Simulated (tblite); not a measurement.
Start geometry of `C[SiH2]O[SiH2]/N=C(\C)C=O` from a force field or distance geometry (Å):
```
atom  x, y, z in Å
C1     3.4699    0.6842   -0.2046
Si2    2.2783   -0.7201   -0.4901
O3     0.8664   -0.6239    0.4497
Si4    0.0887    0.8989    0.3814
N5    -1.3932    0.8634   -0.6271
C6    -2.3457    0.0057   -0.4227
C7    -2.1254   -0.9347    0.7045
C8    -3.5298   -0.0007   -1.2521
O9    -3.5927    0.8509   -2.1877
H10    4.1646    0.3447    0.6019
H11    2.9485    1.6263    0.0750
H12    4.0699    0.7810   -1.1179
H13    2.0263   -0.8178   -1.9239
H14    3.0007   -1.9549   -0.0655
H15    0.9444    2.0128    0.0075
H16   -0.3646    1.1650    1.7971
H17   -1.3357   -1.6609    0.4142
H18   -1.7819   -0.3190    1.5796
H19   -3.0442   -1.4929    0.9824
H20   -4.3496   -0.6973   -1.1144
```

Question: What comes out of this run: GFN2-xTB geometry optimisation, gas phase (tblite)?

Answer: 
```
atom  x, y, z in Å
C1     4.1302    0.5383   -0.5075
Si2    2.4964   -0.3920   -0.7462
O3     1.4345    0.2109    0.3239
Si4    0.0283    0.8354    0.8137
N5    -1.1561    0.2387   -0.2818
C6    -2.3237   -0.2205   -0.2226
C7    -3.1546   -0.4574    0.9960
C8    -2.9630   -0.5907   -1.5283
O9    -4.0804   -1.0132   -1.6479
H10    4.5049    0.4314    0.5068
H11    4.0170    1.6013   -0.7033
H12    4.8919    0.1584   -1.1814
H13    1.9752   -0.2086   -2.1019
H14    2.6216   -1.8120   -0.4061
H15    0.0154    2.2777    0.5866
H16   -0.0436    0.4455    2.2206
H17   -3.2327   -1.5312    1.1645
H18   -2.7123    0.0164    1.8664
H19   -4.1627   -0.0835    0.8269
H20   -2.2916   -0.4343   -2.3910
```

The energy falls by 152.8 kJ/mol over 242 L-BFGS steps, the largest force on an atom goes from 5.06 to 0.008 eV/Å, and the atoms move by 1.191 Å rms after alignment. The bond that changes most is O3–Si4 (siloxane oxygen to oxygen-bound silicon), which shortens by 0.097 Å. Bonds longer at the end by more than 0.005 Å: 5 of 19; shorter: 13. Among the angles that change most is Si2–O3–Si4, from 114.0° to 155.9°. Among the dihedrals that turn most is N5–C6–C8–O9, from 1° to -178°. Rotational constants go from 2604, 511.6, 494.5 to 2678, 445.1, 398.1 MHz. The orientation of the end geometry is arbitrary; only internal coordinates are fixed.

Hardware: Arm Neoverse N1, one thread, shared host with 64 logical CPUs at a one-minute load of 61. Cost: 4.1 s of wall time.

GFN2-xTB frequencies show an imaginary mode (21i cm⁻¹), so the point is no minimum at that level. 3 starts were optimised and ended at 0.00, 0.35 and 3.32 kcal/mol (GFN2-xTB); the lowest of these is shown.

All values are computed, not measured.
